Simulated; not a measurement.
Computed with an electronic-structure code on PBE0-D4/def2-TZVP structures; ΔE is electronic, products minus reactants. CBS: MP2 limit from def2 TZ/QZ plus the TZ coupled-cluster correction, frozen cores. Functionals use def2-TZVPP. def2 core potentials past Kr. For Sn outer-core shells are correlated without core-valence functions, which leaves a few kJ/mol of doubt a bond. Each species was taken in one conformer, which may not be the lowest.

Reaction (formal exchange of groups at the Sn–C bond): `ClB[CH2][SnH3]` + `CSS` → `C[S][SnH3]` + `SCBCl`

CCSD(T)/CBS gives -3.1 kcal/mol.

Problem. Another level gave -2.4 kcal/mol. Which?
A. r2SCAN/def2-TZVPP
B. SCS-MP2/def2-TZVPP
C. HF/def2-TZVPP
D. PBE-D4/def2-TZVPP

Solution. A. r2SCAN -2.4, SCS-MP2/def2-TZVPP -3.6, HF/def2-TZVPP -7.7, PBE-D4 -1.4 kcal/mol.

Largest T1 diagnostic among the species: 0.012.

From PBE to PBE0 (25 % exact exchange), in def2-TZVPP and without D4, ΔE moves by −1.3 kcal/mol. In def2-TZVPP, CCSD(T) changes the Hartree–Fock value by +4.4 kcal/mol (the triples alone add +0.7 kcal/mol) and MP2 changes it by +5.0 kcal/mol.

CCSD(T)/CBS has its own doubt, a few kJ/mol and more with outer-core shells, so smaller differences from it don't rank the levels.

Wall-clock times of runs on species here (7 to 10 atoms): PBE-D4/def2-TZVPP single point (4 runs), 1.9 to 4.5 s each on 2 to 4 threads; PBE0-D4/def2-TZVP vibrational analysis (3 runs), 57 s to 2.9 min each on 2 threads. They ran on Arm Neoverse V1 or Intel Xeon Platinum 8259CL (where recorded). Some hosts were shared, and the program was a development build.
